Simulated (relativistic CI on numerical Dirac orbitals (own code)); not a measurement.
Inner-shell lines of Sn²⁹⁺

Calculated at this level of theory: Dirac-Coulomb-Breit CI, KLI orbitals optimised for each configuration, model QED (radiative potential, 1s self-energy scaled to tabulated hydrogen-like ionisation energies), valence Slater integrals scaled by 0.9 (own radial code, finite nucleus).

Configurations in the expansion (outside the closed core 1s2 2s2 3s2 3p6): 2p⁶3d³, 2p⁵3d⁴, 2p⁵3d³4s. Levels of other configurations are missing.

The table holds the strongest lines. The upper levels have an inner-shell vacancy. Auger decay, open to those above the ionisation limit, is not computed, and radiative decays to configurations outside the model are missing too. Absolute energies can be off by a few tenths of a per cent, and at this charge the scaling can make term splittings too narrow, so close lines can change order. LS names give the leading component, which can be well under half, for lower levels too. Brackets number the levels in order of energy.

| λ (Å) | Upper | Lower | A (s⁻¹) | gA (s⁻¹) |
| --- | --- | --- | --- | --- |
| 3.46344 | 2p⁵3d⁴ ²I°13/2 [83] | 2p⁶3d³ ²H11/2 [12] | 8.58e+13 | 1.20e+15 |
| 3.45292 | 2p⁵3d⁴ ²H°11/2 [75] | 2p⁶3d³ ²G9/2 [5] | 1.39e+14 | 1.67e+15 |
| 3.45288 | 2p⁵3d⁴ ⁴G°7/2 [61] | 2p⁶3d³ ⁴F5/2 [2] | 1.34e+14 | 1.07e+15 |
| 3.45225 | 2p⁵3d⁴ ²G°9/2 [118] | 2p⁶3d³ ²G9/2 [15] | 9.13e+13 | 9.13e+14 |
| 3.45092 | 2p⁵3d⁴ ²F°7/2 [120] | 2p⁶3d³ ²F7/2 [16] | 1.44e+14 | 1.15e+15 |
| 3.45019 | 2p⁵3d⁴ ⁴G°5/2 [56] | 2p⁶3d³ ⁴F3/2 [1] | 2.02e+14 | 1.21e+15 |
| 3.45015 | 2p⁵3d⁴ ⁴G°9/2 [82] | 2p⁶3d³ ²G9/2 [5] | 1.13e+14 | 1.13e+15 |
| 3.44999 | 2p⁵3d⁴ ²G°9/2 [122] | 2p⁶3d³ ²G9/2 [15] | 1.60e+14 | 1.60e+15 |
| 3.44968 | 2p⁵3d⁴ ²H°11/2 [112] | 2p⁶3d³ ²H11/2 [12] | 3.04e+14 | 3.64e+15 |
| 3.44958 | 2p⁵3d⁴ ⁴F°7/2 [79] | 2p⁶3d³ ⁴F7/2 [3] | 1.56e+14 | 1.25e+15 |
| 3.44912 | 2p⁵3d⁴ ²D°5/2 [133] | 2p⁶3d³ ²D5/2 [19] | 2.56e+14 | 1.53e+15 |
| 3.44742 | 2p⁵3d⁴ ²H°9/2 [103] | 2p⁶3d³ ²H9/2 [8] | 2.24e+14 | 2.24e+15 |
| 3.44731 | 2p⁵3d⁴ ⁴D°5/2 [89] | 2p⁶3d³ ⁴P3/2 [4] | 1.39e+14 | 8.34e+14 |
| 3.44728 | 2p⁵3d⁴ ²G°9/2 [90] | 2p⁶3d³ ²G9/2 [5] | 1.83e+14 | 1.83e+15 |
| 3.44693 | 2p⁵3d⁴ ²D°3/2 [134] | 2p⁶3d³ ²D3/2 [18] | 2.17e+14 | 8.67e+14 |
| 3.44683 | 2p⁵3d⁴ ²G°7/2 [87] | 2p⁶3d³ ⁴F7/2 [3] | 1.36e+14 | 1.09e+15 |
| 3.44655 | 2p⁵3d⁴ ²F°5/2 [124] | 2p⁶3d³ ²F5/2 [14] | 2.76e+14 | 1.66e+15 |
| 3.44639 | 2p⁵3d⁴ ⁴D°7/2 [93] | 2p⁶3d³ ²G9/2 [5] | 1.78e+14 | 1.42e+15 |
| 3.44577 | 2p⁵3d⁴ ²F°7/2 [106] | 2p⁶3d³ ²G7/2 [7] | 1.19e+14 | 9.50e+14 |
| 3.44433 | 2p⁵3d⁴ ⁴F°3/2 [69] | 2p⁶3d³ ⁴F3/2 [1] | 2.12e+14 | 8.47e+14 |
| 3.44321 | 2p⁵3d⁴ ²D°5/2 [130] | 2p⁶3d³ ²F7/2 [16] | 2.48e+14 | 1.49e+15 |
| 3.44256 | 2p⁵3d⁴ ²F°7/2 [114] | 2p⁶3d³ ²H9/2 [8] | 1.87e+14 | 1.49e+15 |
| 3.44094 | 2p⁵3d⁴ ²G°9/2 [118] | 2p⁶3d³ ²H9/2 [8] | 8.43e+13 | 8.43e+14 |
| 3.44044 | 2p⁵3d⁴ ²G°9/2 [126] | 2p⁶3d³ ²H11/2 [12] | 2.96e+14 | 2.96e+15 |
| 3.43969 | 2p⁵3d⁴ ²D°3/2 [131] | 2p⁶3d³ ²F5/2 [14] | 3.30e+14 | 1.32e+15 |
| 3.43886 | 2p⁵3d⁴ ²F°7/2 [132] | 2p⁶3d³ ²G9/2 [15] | 3.34e+14 | 2.68e+15 |
| 3.26148 | 2p⁵3d⁴ ⁴F°9/2 [142] | 2p⁶3d³ ²G9/2 [5] | 1.21e+14 | 1.21e+15 |
| 3.25784 | 2p⁵3d⁴ ²G°9/2 [173] | 2p⁶3d³ ²G9/2 [15] | 9.78e+13 | 9.78e+14 |
| 3.25513 | 2p⁵3d⁴ ²H°11/2 [169] | 2p⁶3d³ ²H11/2 [12] | 2.26e+14 | 2.72e+15 |
| 3.2545 | 2p⁵3d⁴ ²F°7/2 [196] | 2p⁶3d³ ²D5/2 [19] | 1.70e+14 | 1.36e+15 |
| 3.25434 | 2p⁵3d⁴ ²H°11/2 [180] | 2p⁶3d³ ²G9/2 [15] | 1.93e+14 | 2.32e+15 |
| 3.25395 | 2p⁵3d⁴ ⁴D°7/2 [152] | 2p⁶3d³ ²G9/2 [5] | 1.07e+14 | 8.52e+14 |
| 3.25227 | 2p⁵3d⁴ ²G°7/2 [165] | 2p⁶3d³ ²H9/2 [8] | 1.18e+14 | 9.41e+14 |
| 3.25195 | 2p⁵3d⁴ ²F°7/2 [183] | 2p⁶3d³ ²G9/2 [15] | 1.55e+14 | 1.24e+15 |
| 3.25037 | 2p⁵3d⁴ ²H°11/2 [169] | 2p⁶3d³ ²H9/2 [8] | 7.81e+13 | 9.37e+14 |

Timing: the calculation behind this took 0.49 s on one thread (processor not recorded).
